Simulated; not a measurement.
Reactions of `[CH3][Al]([OH])[C](=N)N`.

Gas-phase electronic energies from the program, PBE0-D4/def2-TZVP geometries. CCSD(T)/CBS is the MP2 limit (def2-TZVPP, def2-QZVPP) plus CCSD(T) − MP2 in def2-TZVPP, frozen cores. This one scheme is used for every species, atoms too. Functionals use def2-TZVPP. Open shells (•) are unrestricted, without spin–orbit coupling. Spin–orbit coupling would lower the free atoms: a little for Al, C, O. For Br outer-core shells are correlated without core-valence functions, so the limit isn't a true one: a few kJ/mol of doubt a bond, and 10 to 20 or more in all where bonds break to atoms. Scalar relativity is left out up to krypton. Each species was taken in one conformer, which may not be the lowest.

```json
{"reaction": "`[CH3][Al]([OH])[C](=N)N` → Al• + 2 C• + 7 H• + 2 N• + O•", "PBE-D4 (kcal/mol)": "1214.7", "CCSD(T)/CBS(def2) (kcal/mol)": "1181.9"}
{"reaction": "`[CH3][Al]([OH])[C](=N)N` + `BF` → `N=C(N)BF` + `[CH3][AlH][OH]`", "PBE-D4 (kcal/mol)": "-3.1", "CCSD(T)/CBS(def2) (kcal/mol)": "-2.5"}
{"reaction": "`[CH3][Al]([OH])[C](=N)N` + HBr → `N=C(N)Br` + `[CH3][AlH][OH]`", "PBE-D4 (kcal/mol)": "11.8", "CCSD(T)/CBS(def2) (kcal/mol)": "13.8"}
{"reaction": "`[CH3][Al]([OH])[C](=N)N` + `CO[SiH2]N` → `C[O][Al]([CH3])[OH]` + `N=C(N)[SiH2]N`", "PBE-D4 (kcal/mol)": "-5.4", "CCSD(T)/CBS(def2) (kcal/mol)": "-4.8"}
{"reaction": "`[CH3][Al]([OH])[C](=N)N` + HCl → `[CH3][Al]([OH])[C](=N)Cl` + NH₃", "PBE-D4 (kcal/mol)": "2.6", "CCSD(T)/CBS(def2) (kcal/mol)": "2.0"}
```

Largest T1 diagnostic: 0.018, for Al•.

Wall-clock times of runs on species here (2 to 13 atoms): PBE-D4/def2-TZVPP single point (12 runs), 0.25 to 3.5 s each; PBE0-D4/def2-TZVP vibrational analysis (10 runs), 1.5 s to 4.2 min each. They ran on 2 to 4 threads of various AMD EPYC and Arm Neoverse processors (where recorded). Some hosts were shared, and the program was a development build.
